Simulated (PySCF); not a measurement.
Tl, charge +2, doublet (a state made from the parent by changing its charge; the spin is typed, not shown lowest) (core potentials on Tl).

The PySCF input:
```python
from pyscf import gto, scf, dft

mol = gto.Mole()
mol.atom = '''
    Tl    0.00000000    0.00000000    0.00000000
'''
mol.basis = 'def2-svp'
mol.ecp = {'Tl': 'def2-svp'}
mol.charge = 2
mol.spin = 1
mol.verbose = 4
mol.build()

mf = dft.ROKS(mol)
mf.xc = 'r2scan'
mf.kernel()
```

### Question
What total energy does R2SCAN/def2-SVP (PySCF) give?

### Answer
-171.6253 Eh

### Question
What number of basis functions does R2SCAN/def2-SVP give?

### Answer
26

These values belong to the state on which the SCF converged, which isn't shown to be the lowest.
